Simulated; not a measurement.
Reactions of `BCI`.

Computed with an electronic-structure code on PBE0-D4/def2-TZVP structures; ΔE is electronic, products minus reactants. CCSD(T)/CBS is the MP2 limit (def2-TZVPP, def2-QZVPP) plus CCSD(T) − MP2 in def2-TZVPP, frozen cores. This one scheme is used for every species. Elements past krypton have def2 core potentials. For I outer-core shells are correlated without core-valence functions, which leaves a few kJ/mol of doubt a bond. Each species was taken in one conformer, which may not be the lowest. Close contacts that the SMILES don't draw, and that count in the energies: I···B 2.50 Å in `BCI`; I···B 2.66 Å in `BB(C)I`.

(1) Order these by ΔE at CCSD(T)/CBS, lowest first. (Best estimate.)
A. `BCI` + `CC(N)=O` → `BNC(C)=O` + `CI`
B. `BCI` + H–F → `FCI` + BH₃
C. `BCI` + `[CH3][AlH2]` → `[AlH2][CH2]CI` + BH₃
D. `BCI` + HCl → `BCl` + `CI`
E. `BCI` + `C=CCF` → `B/C=C/CF` + `CI`
F. `BCI` + `BF` → `BCBF` + HI
G. `BCI` + `CB(F)I` → `BB(C)I` + `FCI`
H. `BCI` + `CC[SiH2]C` → `B[SiH](C)CC` + `CI`

Largest T1 diagnostic: 0.015, for `BNC(C)=O`.

## Answers

(1) A (-0.89 eV), D (-0.64 eV), F (-0.40 eV), E (+0.05 eV), H (+0.63 eV), C (+0.87 eV), B (+1.49 eV), G (+2.78 eV).

Wall-clock times of runs on species here (2 to 16 atoms): PBE0-D4/def2-TZVPP single point (20 runs), 0.15 to 3.2 s each; PBE0-D4/def2-TZVP vibrational analysis (16 runs), 1.2 s to 2.4 min each. They ran on 2 to 4 threads of various AMD EPYC, Arm Neoverse and Intel Xeon processors (where recorded). Some hosts were shared, and the program was a development build.
